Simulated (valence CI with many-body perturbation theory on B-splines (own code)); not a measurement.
# Run record, At14+

Computed by configuration interaction combined with many-body perturbation theory (CI+MBPT): three valence electrons over a frozen Dirac-Fock core [Xe] 4f14, a basis of 6 s, 6 p, 5 d, 5 f, 1 g functions for each j, with the one-electron correlation potential Σ1 (screened to all orders), the two-electron term Σ2, the three-electron term Σ3, Breit, model QED; selected single and double excitations, second order for the rest, scaled by the run's own slope (own B-spline code, finite nucleus).

Command, and the settings that its task file holds:

```sh
python run_cv.py task.json out
```

```
atom At  Z=85  mass_number=210  rms_radius_fm=5.5391
core [Xe] 4f14
valence 5d3
avg = 1
basis = S
breit = 1
cap = 10000
capref = 1200
cscale = 1
de = 0.0
dress = 0
eps = 2e-08
extrap = 1
h = 0.27
hh = 1
l2 = 3
lcore = 6
maxit = 60
n2 = 5
natural = 1
nlev = 21
nno = [3, 3, 3, 3, 1]
nroot = 26
nsp = [3, 3, 2, 2, 0]
pt2 = 1
qed = 1
rpa = 1
s1 = 1
s2 = 1
s3 = 1
screen = 1
tol = 0.03
whole = 1
```

It took 37 s on 1 thread of Intel(R) Xeon(R) 6975P-C (Granite Rapids), on a shared host.

Log. The first blocks belong to the next ion, which gives the ionisation energy. Fields: 2J, parity (1 odd), roots, reference size, generating configurations, candidates as configurations/state functions, variational space P, stored matrix elements, Davidson steps; e2 is the range of second-order energies in hartree. The first line gives the box (bohr), its intervals, the orbitals and the steps of their self-consistent field. Window is the range of levels sought, series limit the energy at which the first omitted orbital would enter, core excitation an estimate of the first excitation out of the core, left out the lowest levels not solved, and shifts from estimates the range by which levels moved from their first estimate, all in cm⁻¹.

```
rmax 12.0 intervals 62 orbitals 40 references ['5d3', '5d2 6s', '5d2 6p', '5d2 5f'] scf 5 t 1.3
2J=4 par=0 roots 2 ref 42 generators 3 cand 293/293 P 299/299 nnz 0 it 0
2J=4 par=0 roots 2 ref 42 generators 8 cand 36/36 P 323/323 nnz 0 it 0
   second order: generators 13 cand 12/12 e2 -0.00000 -0.00000
2J=0 par=0 roots 2 ref 17 generators 3 cand 108/108 P 123/123 nnz 0 it 0
2J=0 par=0 roots 2 ref 17 generators 8 cand 2/2 P 125/125 nnz 0 it 0
   second order: generators 16 cand 0/0 e2 -0.00000 -0.00000
reference levels 434, estimated 35, window 475367 1/cm; series limit 1286741, core excitation 594209
2J=3 par=0 roots 6 ref 28 generators 10 cand 830/1926 P 997/2272 nnz 0 it 1
2J=3 par=0 roots 6 ref 28 generators 16 cand 1259/2856 P 1176/2722 nnz 1.4e+06 it 2
   second order: generators 38 cand 2716/5943 e2 -0.00001 -0.00000
2J=5 par=0 roots 6 ref 30 generators 7 cand 565/1428 P 1003/2613 nnz 1.5e+06 it 1
2J=5 par=0 roots 6 ref 30 generators 19 cand 2099/5332 P 1210/3198 nnz 1.9e+06 it 2
   second order: generators 37 cand 3038/7660 e2 -0.00001 -0.00000
2J=7 par=0 roots 4 ref 22 generators 4 cand 238/448 P 877/2271 nnz 0 it 1
2J=7 par=0 roots 4 ref 22 generators 13 cand 1555/4078 P 1019/2722 nnz 1.5e+06 it 2
   second order: generators 26 cand 2489/6486 e2 -0.00001 -0.00000
2J=9 par=0 roots 4 ref 16 generators 5 cand 124/234 P 805/1829 nnz 0 it 1
2J=9 par=0 roots 4 ref 16 generators 17 cand 1818/4764 P 952/2195 nnz 0 it 2
   second order: generators 33 cand 2294/5857 e2 -0.00001 -0.00000
2J=1 par=0 roots 3 ref 16 generators 6 cand 683/1053 P 889/1375 nnz 0 it 1
2J=1 par=0 roots 3 ref 16 generators 16 cand 1828/2784 P 1070/1656 nnz 0 it 2
   second order: generators 31 cand 2369/3587 e2 -0.00001 -0.00000
2J=11 par=0 roots 1 ref 6 generators 1 cand 202/370 P 365/818 nnz 0 it 0
2J=11 par=0 roots 1 ref 6 generators 4 cand 1021/2505 P 459/1069 nnz 0 it 0
   second order: generators 8 cand 1215/2941 e2 -0.00001 -0.00001
left out: unestimated 683257, estimated 577188, shifts from estimates -24 to 3
operators 4.3
```

The Davidson iterations converged. The settings are bad on purpose, so the numbers may not be properties of the ion.

No measured spectrum was set against this ion. As an estimate, terms of the open shell hold to 2 to 4 % of their energy, and close levels can change places. The list stops below the first excitations out of the core. Only levels of the ground parity were solved; by the run's estimate the other parity begins above the list, which can be wrong where configurations are misplaced.

| Quantity | Value |
| --- | --- |
| Valence energy | -34.41972 hartree |
| Ionisation energy | 287.74 eV (NIST: 287 ± 3 eV (theoretical)) |
| Reference configurations for the orbitals | 5d3, 5d2 6s, 5d2 6p, 5d2 5f |
| Radial orbitals | 40 |
| Box radius | 12.02 bohr |
| Largest variational space | 3198 |
| Lowest levels | (5d3/2^3) J=3/2 0.0, (5d3/2^2 5d5/2) J=5/2 [a] 31574, (5d3/2^2 5d5/2) J=3/2 41659, (5d3/2^2 5d5/2) J=7/2 44430, (5d3/2^2 5d5/2) J=9/2 47283, (5d3/2^2 5d5/2) J=1/2 48038, (5d3/2^2 5d5/2) J=5/2 [b] 72701, (5d3/2 5d5/2^2) J=7/2 [a] 77812, (5d3/2 5d5/2^2) J=9/2 82520, (5d3/2 5d5/2^2) J=3/2 [a] 89402, (5d3/2 5d5/2^2) J=1/2 92908, (5d3/2 5d5/2^2) J=11/2 96666, (5d3/2 5d5/2^2) J=5/2 [a] 99387, (5d3/2 5d5/2^2) J=5/2 [b] 105360 cm⁻¹ |

Levels are named by their leading jj configuration (3d3/2^4 stands for four electrons in 3d with j = 3/2), which in mixed levels can hold well under half, so a name can repeat and another be missing. Letters in brackets count levels of one name in rising energy.
